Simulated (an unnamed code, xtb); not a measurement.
**Two isomers of C5H7NO3**

Structure X is `O=CO[C@@H]1CCNC1=O`, a singlet and structure Y is `COC(=O)/C=C/C(N)=O`, a singlet. Both are isolated molecules in the gas phase, relaxed with B3LYP-D3(BJ)/def2-SVP; each stands in its lowest conformer found.

X (Å):

```csv
atom,x (Å),y (Å),z (Å)
C,-2.0235,1.4603,-0.9865
C,-0.5272,0.0790,0.2168
C,0.1324,0.1242,1.5904
C,1.1283,-1.0521,1.5418
C,0.5622,-0.5087,-0.7018
N,1.4475,-1.1378,0.1261
O,-2.7882,0.5696,-1.2257
O,-0.9093,1.3710,-0.2382
O,0.6015,-0.4309,-1.9078
H,-2.1341,2.5096,-1.3297
H,-1.4013,-0.5908,0.1796
H,-0.5764,0.0501,2.4260
H,0.6769,1.0771,1.6773
H,2.0276,-0.8634,2.1483
H,0.6646,-1.9852,1.9131
H,2.2056,-1.6954,-0.2505
```

Y (Å):

```json
{"atom": "C", "x (Å)": "-1.2281", "y (Å)": "1.6476", "z (Å)": "-2.1798"}
{"atom": "C", "x (Å)": "-0.3447", "y (Å)": "0.6681", "z (Å)": "-0.2342"}
{"atom": "C", "x (Å)": "-0.3298", "y (Å)": "-0.5694", "z (Å)": "0.5864"}
{"atom": "C", "x (Å)": "0.3958", "y (Å)": "-0.6387", "z (Å)": "1.7086"}
{"atom": "C", "x (Å)": "0.4112", "y (Å)": "-1.8870", "z (Å)": "2.5370"}
{"atom": "N", "x (Å)": "1.1962", "y (Å)": "-1.8079", "z (Å)": "3.6511"}
{"atom": "O", "x (Å)": "-1.1342", "y (Å)": "0.5195", "z (Å)": "-1.3127"}
{"atom": "O", "x (Å)": "0.2634", "y (Å)": "1.6838", "z (Å)": "0.0155"}
{"atom": "O", "x (Å)": "-0.2214", "y (Å)": "-2.8852", "z (Å)": "2.2404"}
{"atom": "H", "x (Å)": "-0.2383", "y (Å)": "1.9153", "z (Å)": "-2.5800"}
{"atom": "H", "x (Å)": "-1.6305", "y (Å)": "2.5200", "z (Å)": "-1.6426"}
{"atom": "H", "x (Å)": "-1.9029", "y (Å)": "1.3545", "z (Å)": "-2.9929"}
{"atom": "H", "x (Å)": "-0.9220", "y (Å)": "-1.4273", "z (Å)": "0.2601"}
{"atom": "H", "x (Å)": "0.9817", "y (Å)": "0.2338", "z (Å)": "2.0157"}
{"atom": "H", "x (Å)": "1.2503", "y (Å)": "-2.6155", "z (Å)": "4.2600"}
{"atom": "H", "x (Å)": "1.7129", "y (Å)": "-0.9739", "z (Å)": "3.8937"}
```

Which of the two would you expect CCSD(T)/def2-SVP + ΔMP2/def2-TZVPP electronic energies to favour?

Structure X; the calculation gives E(Y) − E(X) = +25.1 kJ/mol.

The same difference at several levels:

| level | geometry | E(Y) − E(X) (kJ/mol) | departure from the last row (kJ/mol) | job, with rough time for the two |
| --- | --- | --- | --- | --- |
| GFN2-xTB | GFN2-xTB | +100.3 | +75.2 | optimisation |
| HF/STO-3G | GFN2-xTB | +158.6 | +133.5 | single point, 0.56 s |
| r2SCAN-D4/def2-SVP | GFN2-xTB | +29.3 | +4.2 | single point, 5.6 s |
| B3LYP-D3(BJ)/def2-SVP | B3LYP-D3(BJ)/def2-SVP | +25.7 | +0.6 | optimisation, 64 s |
| HF/def2-SVP | B3LYP-D3(BJ)/def2-SVP | +19.6 | −5.5 | part of the CCSD(T) run |
| MP2/def2-SVP | B3LYP-D3(BJ)/def2-SVP | +38.5 | +13.4 | part of the CCSD(T) run |
| CCSD(T)/def2-SVP | B3LYP-D3(BJ)/def2-SVP | +34.2 | +9.1 | single point |
| CCSD(T)/def2-SVP + ΔMP2/def2-TZVPP | B3LYP-D3(BJ)/def2-SVP | +25.1 |  | single point, 3.7 min |

As drawn, Y has 1 C=C, 1 N–H in place of 1 C–C, 1 C–N, 1 C–H. Structure X has a 5-membered ring, Y no ring.

None of the levels shown reverses the order. The largest departure from CCSD(T)/def2-SVP + ΔMP2/def2-TZVPP is that of HF/STO-3G, 133.5 kJ/mol. The last row adds to CCSD(T) the change of the MP2 difference between the two basis sets, here −9.1 kJ/mol.

With thermal terms from frequencies at re-optimised GFN2-xTB minima (ideal gas, soft modes damped towards free rotors, one conformer each, 298.15 K, 1 atm): on the last row, ΔE + ΔZPE = +14.6, ΔH = +19.9, ΔG = +7.5 kJ/mol.

The correlated steps freeze 9 core orbitals. Mirror images aren't counted in ΔG. Codes used: unnamed code, xtb 6.7.1; the last row on 4 threads of Arm Neoverse V1 on a shared host.
